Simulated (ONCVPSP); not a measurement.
## Eu (Z = 63): ONCV pseudisation with PBE, scalar-relativistic reference atom.

Input for ONCVPSP 4.0.1:

```
# ATOM AND REFERENCE CONFIGURATION
# atsym  z   nc   nv     iexc    psfile
  Eu 63.00    9    5        4      upf
#
#   n    l    f
    1    0    2.00
    2    0    2.00
    2    1    6.00
    3    0    2.00
    3    1    6.00
    3    2   10.00
    4    0    2.00
    4    1    6.00
    4    2   10.00
    4    3    7.00
    5    0    2.00
    5    1    6.00
    6    0    1.00
    6    1    1.00
#
# PSEUDOPOTENTIAL AND OPTIMIZATION
# lmax
    3
#
#   l,   rc,      ep,       ncon, nbas, qcut
    0    2.60    0.00    3    7    5.80
    1    2.30    0.00    3    6    7.50
    2    2.75    0.36    3    8    3.90
    3    1.60    0.00    3    8   10.00
#
# LOCAL POTENTIAL
# lloc, lpopt,  rc(5),   dvloc0
    3    5    1.60    0.00
#
# VANDERBILT-KLEINMAN-BYLANDER PROJECTORs
# l, nproj, debl
    0    2    2.30
    1    2    2.40
    2    1    1.60
    3    0    2.80
#
# MODEL CORE CHARGE
# icmod, fcfact, rcfact
    1    0.35    0.00
#
# LOG DERIVATIVE ANALYSIS
# epsh1, epsh2, depsh
   -3.00    5.00    0.02
#
# OUTPUT GRID
# rlmax, drl
    6.00    0.01
#
# TEST CONFIGURATIONS
# ncnf
    4
# nvcnf
#   n    l    f
    5
    4    3    7.00
    5    0    2.00
    5    1    6.00
    6    0    2.00
    6    1    0.00
#
    5
    4    3    7.00
    5    0    2.00
    5    1    6.00
    6    0    1.00
    6    1    0.00
#
    5
    4    3    7.00
    5    0    2.00
    5    1    6.00
    6    0    0.00
    6    1    0.00
#
    5
    4    3    7.00
    5    0    2.00
    5    1    6.00
    6    0    0.00
    6    1    2.00
#
```

Command:

```bash
oncvpsp.x < Eu.dat > Eu.out
```

Output (shortened: citation, most of the input echo, consistency checks and plot data are left out):

```
[... start of the log left out ...]
       1                       -0.487661     29.25  WARNING - GHOST(-)
   3   1       -0.065643        0.005959     29.25

   3   2       -0.093158       -0.088246     34.07

 Testing for highly-localized positive-energy ghosts
       l    <radius>/rc     E Basis Diag.   E Cutoff

       2        0.802622       29.052364     34.07  WARNING - GHOST(+)

Test configuration 0

   n   l     f        eae           eps        diff
   1   0  2.0000-1777.66693839
   2   0  2.0000 -291.95369296
   2   1  6.0000 -260.10756414
   3   0  2.0000  -64.28236722
   3   1  6.0000  -54.37330950
   3   2 10.0000  -41.13340031
   4   0  2.0000  -12.79968652
   4   1  6.0000   -9.54091149
   4   2 10.0000   -5.00273961
   4   3  7.0000   -0.14809574   -0.14812615   -3.04D-05
   5   0  2.0000   -1.69144366   -1.69144435   -6.82D-07
   5   1  6.0000   -0.92315524   -0.92315800   -2.76D-06
   6   0  1.0000   -0.16006260   -0.16006134    1.26D-06
   6   1  1.0000   -0.06564348   -0.06564267    8.09D-07

    Total energies and differences
      AE_ref= -1.08439716D+04  AE_tst= -1.08439716D+04  dif=  0.00D+00
      PS_ref= -9.23103396D+01  PS_tst= -9.23103396D+01  dif= -4.26D-14
      PSP excitation error=  4.26D-14

Test configuration 1

sratom123: lschfb convergence ERROR n,l,iter=   4   3   4
```

The run stopped because the all-electron bound-state solver failed for one shell.

The run took about 2.4 s on one core of a shared server CPU.
